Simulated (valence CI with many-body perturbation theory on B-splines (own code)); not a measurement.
## Mt XXVIII: electric-dipole lines

Method: configuration interaction combined with many-body perturbation theory (CI+MBPT): four valence electrons over a frozen Dirac-Fock core [Xe] 4f14 5d10, a basis of 8 s, 8 p, 9 d, 9 f, 6 g, 3 h, 2 i functions for each j, with the one-electron correlation potential Σ1 (screened to all orders), the two-electron term Σ2, the three-electron term Σ3, Breit, model QED; selected single and double excitations, second order for the rest, scaled by the run's own slope (own B-spline code, finite nucleus).

No measured spectrum was set against this ion. As an estimate, large intervals hold to a few tenths of a per cent, small ones and those within an open d or f shell to about a per cent. Core correlation moves these levels by up to 19000 cm⁻¹, and in measured spectra 5 to 20 % of such shifts remained as error; rates that hang on mixing are uncertain with them. The start configuration was taken from a lighter ion of the sequence.

Lines 51 to 100 of 197 in falling wavelength, among levels below 124780 cm⁻¹, chosen from the strongest by gf and those to the six lowest levels. Wavelengths and rates use the calculated energies. Electric multipoles are in the length gauge, E1 and E2 with the static RPA response of the core. Weak lines are less certain than strong ones. Lines between different terms over intervals too small for the method are left out, as are lines whose strength nearly cancels. Where a level lies close to another of its J and parity, the split of strength between their lines is uncertain. The highest levels of a list are the least certain.

Levels are named by their leading jj configuration (3d3/2^4 stands for four electrons in 3d with j = 3/2), which in mixed levels can hold well under half, so a name can repeat and another be missing. Letters in brackets count levels of one name in rising energy.

| λ vac (nm) | Upper | Lower | A (s⁻¹) | S (a.u.) with core polarisation | S without |
| --- | --- | --- | --- | --- | --- |
| 446.1 | (5f5/2^2 5f7/2 6s) J=4 [c] | (5f5/2^3 5f7/2) J=4 [a] | 4.74e+02 | 1.87e-04 | 2.77e-04 |
| 445.0 | (5f5/2^3 5f7/2) J=5 [c] | (5f5/2^2 5f7/2 6s) J=6 [c] | 1.23e+03 | 5.88e-04 | 8.57e-04 |
| 441.9 | (5f5/2^3 5f7/2) J=4 [c] | (5f5/2^2 5f7/2 6s) J=3 [c] | 2.02e+02 | 7.75e-05 | 1.18e-04 |
| 437.5 | (5f5/2^2 5f7/2 6s) J=2 [c] | (5f5/2^3 5f7/2) J=3 [a] | 5.99e+02 | 1.24e-04 | 1.79e-04 |
| 430.3 | (5f5/2 5f7/2 6s^2) J=2 | (5f5/2^2 5f7/2 6s) J=3 [c] | 6.18e+02 | 1.22e-04 | 1.79e-04 |
| 429.8 | (5f5/2 5f7/2 6s^2) J=4 | (5f5/2^2 5f7/2 6s) J=5 [b] | 3.82e+02 | 1.35e-04 | 2.03e-04 |
| 413.7 | (5f5/2^2 5f7/2^2) J=8 | (5f5/2^2 5f7/2 6s) J=7 [b] | 5.09e+02 | 3.03e-04 | 4.43e-04 |
| 411.6 | (5f5/2^3 5f7/2) J=1 [a] | (5f5/2^3 6s) J=2 [b] | 7.86e+02 | 8.12e-05 | 1.15e-04 |
| 410.2 | (5f5/2^2 5f7/2 6s) J=0 | (5f5/2^3 5f7/2) J=1 [a] | 3.45e+03 | 1.18e-04 | 1.71e-04 |
| 403.0 | (5f5/2 5f7/2 6s^2) J=4 | (5f5/2^2 5f7/2 6s) J=3 [a] | 5.18e+02 | 1.51e-04 | 2.19e-04 |
| 386.5 | (5f5/2^2 5f7/2^2) J=5 | (5f5/2^2 5f7/2 6s) J=6 [c] | 3.08e+02 | 9.64e-05 | 1.42e-04 |
| 386.3 | (5f5/2 5f7/2 6s^2) J=5 | (5f5/2^2 5f7/2 6s) J=4 [a] | 1.97e+02 | 6.15e-05 | 8.94e-05 |
| 377.7 | (5f5/2^2 6s^2) J=2 | (5f5/2^3 6s) J=1 | 1.84e+03 | 2.45e-04 | 3.68e-04 |
| 371.5 | (5f5/2^2 5f7/2 6s) J=4 [d] | (5f5/2^3 5f7/2) J=5 [b] | 9.38e+02 | 2.14e-04 | 3.20e-04 |
| 365.6 | (5f5/2^2 5f7/2 6s) J=2 [d] | (5f5/2^3 5f7/2) J=2 [b] | 6.13e+02 | 7.40e-05 | 1.11e-04 |
| 364.1 | (5f5/2^2 6s^2) J=4 | (5f5/2^3 6s) J=5 | 1.82e+02 | 3.90e-05 | 5.72e-05 |
| 361.1 | (5f5/2^3 5f7/2) J=3 [c] | (5f5/2^2 5f7/2 6s) J=2 [c] | 1.19e+03 | 1.93e-04 | 2.85e-04 |
| 361.0 | (5f5/2^2 5f7/2 6s) J=1 [a] | (5f5/2^2 6s^2) J=2 | 1.02e+03 | 7.13e-05 | 1.05e-04 |
| 359.7 | (5f5/2^2 5f7/2 6s) J=3 [c] | (5f5/2^3 5f7/2) J=4 [a] | 4.97e+02 | 7.98e-05 | 1.20e-04 |
| 338.8 | (5f5/2 5f7/2 6s^2) J=2 | (5f5/2^2 5f7/2 6s) J=3 [b] | 2.76e+03 | 2.65e-04 | 3.94e-04 |
| 338.4 | (5f5/2^2 5f7/2 6s) J=2 [b] | (5f5/2^2 6s^2) J=2 | 1.27e+03 | 1.21e-04 | 1.76e-04 |
| 334.7 | (5f5/2^2 5f7/2 6s) J=3 [d] | (5f5/2^3 5f7/2) J=3 [a] | 7.31e+03 | 9.47e-04 | 1.40e-03 |
| 328.2 | (5f5/2^2 5f7/2 6s) J=5 [c] | (5f5/2^3 5f7/2) J=6 [a] | 3.41e+02 | 6.54e-05 | 9.67e-05 |
| 325.0 | (5f5/2^2 5f7/2 6s) J=1 [b] | (5f5/2^3 5f7/2) J=1 [a] | 2.03e+03 | 1.03e-04 | 1.50e-04 |
| 320.2 | (5f5/2^3 5f7/2) J=3 [c] | (5f5/2^2 5f7/2 6s) J=3 [c] | 1.29e+03 | 1.46e-04 | 2.14e-04 |
| 308.3 | (5f5/2 5f7/2 6s^2) J=3 | (5f5/2^2 5f7/2 6s) J=4 [a] | 1.91e+03 | 1.93e-04 | 2.87e-04 |
| 308.0 | (5f5/2^2 5f7/2 6s) J=2 [d] | (5f5/2^3 5f7/2) J=3 [b] | 1.43e+03 | 1.03e-04 | 1.52e-04 |
| 305.9 | (5f5/2^2 5f7/2^2) J=7 | (5f5/2^2 5f7/2 6s) J=6 [b] | 3.28e+02 | 6.94e-05 | 1.05e-04 |
| 302.7 | (5f5/2^3 5f7/2) J=5 [b] | (5f5/2^2 5f7/2 6s) J=6 [a] | 4.63e+02 | 6.98e-05 | 1.04e-04 |
| 298.9 | (5f5/2^2 5f7/2 6s) J=1 [c] | (5f5/2^3 5f7/2) J=2 [a] | 1.32e+03 | 5.23e-05 | 7.68e-05 |
| 294.4 | (5f5/2^3 5f7/2) J=1 [b] | (5f5/2^2 5f7/2 6s) J=2 [a] | 4.28e+03 | 1.62e-04 | 2.36e-04 |
| 293.3 | (5f5/2^2 5f7/2 6s) J=2 [d] | (5f5/2^3 5f7/2) J=2 [a] | 5.02e+03 | 3.13e-04 | 4.60e-04 |
| 291.4 | (5f5/2^3 5f7/2) J=1 [a] | (5f5/2^3 6s) J=2 [a] | 6.71e+02 | 2.46e-05 | 3.68e-05 |
| 289.0 | (5f5/2^3 5f7/2) J=5 [c] | (5f5/2^2 5f7/2 6s) J=4 [c] | 4.37e+02 | 5.73e-05 | 8.23e-05 |
| 285.5 | (5f5/2^2 5f7/2^2) J=4 | (5f5/2^2 5f7/2 6s) J=4 [c] | 6.39e+02 | 6.61e-05 | 9.90e-05 |
| 282.7 | (5f5/2^2 5f7/2 6s) J=2 [d] | (5f5/2^3 5f7/2) J=3 [a] | 4.96e+03 | 2.76e-04 | 4.10e-04 |
| 278.4 | (5f5/2^2 5f7/2^2) J=4 | (5f5/2^2 5f7/2 6s) J=3 [b] | 4.93e+02 | 4.73e-05 | 6.92e-05 |
| 273.1 | (5f5/2^3 5f7/2) J=3 [c] | (5f5/2^2 5f7/2 6s) J=4 [c] | 7.48e+02 | 5.27e-05 | 7.70e-05 |
| 267.6 | (5f5/2^4) J=0 | (5f5/2^3 6s) J=1 | 2.31e+02 | 2.19e-06 | 2.76e-06 |
| 266.6 | (5f5/2^3 5f7/2) J=3 [c] | (5f5/2^2 5f7/2 6s) J=3 [b] | 4.86e+03 | 3.18e-04 | 4.70e-04 |
| 263.1 | (5f5/2^2 5f7/2 6s) J=3 [c] | (5f5/2^2 6s^2) J=2 | 1.13e+03 | 7.14e-05 | 1.05e-04 |
| 255.8 | (5f5/2^2 6s^2) J=4 | (5f5/2^3 6s) J=4 | 1.98e+03 | 1.47e-04 | 2.18e-04 |
| 255.1 | (5f5/2^3 5f7/2) J=1 [a] | (5f5/2^3 6s) J=1 | 4.28e+02 | 1.05e-05 | 1.53e-05 |
| 252.9 | (5f5/2^2 5f7/2 6s) J=5 [d] | (5f5/2^3 5f7/2) J=6 [a] | 1.03e+03 | 9.02e-05 | 1.33e-04 |
| 252.5 | (5f5/2^3 5f7/2) J=5 [a] | (5f5/2^3 6s) J=5 | 3.40e+02 | 2.97e-05 | 4.40e-05 |
| 252.0 | (5f5/2^3 5f7/2) J=3 [c] | (5f5/2^2 5f7/2 6s) J=2 [b] | 1.00e+03 | 5.53e-05 | 8.14e-05 |
| 250.9 | (5f5/2 5f7/2 6s^2) J=4 | (5f5/2^2 5f7/2 6s) J=5 [a] | 2.89e+03 | 2.03e-04 | 3.02e-04 |
| 248.3 | (5f5/2^3 5f7/2) J=3 [a] | (5f5/2^3 6s) J=2 [a] | 5.84e+02 | 3.09e-05 | 4.56e-05 |
| 247.8 | (5f5/2^3 5f7/2) J=3 [c] | (5f5/2^2 5f7/2 6s) J=4 [b] | 1.51e+04 | 7.93e-04 | 1.16e-03 |
| 246.6 | (5f5/2^3 6s) J=3 | (5f5/2^4) J=4 | 3.23e-01 | 1.68e-08 | 7.90e-08 |

Run time: the calculation behind this took 7 min of wall time on one thread of Intel Xeon at 2.3 GHz. The host was shared with other jobs, which can slow a run.
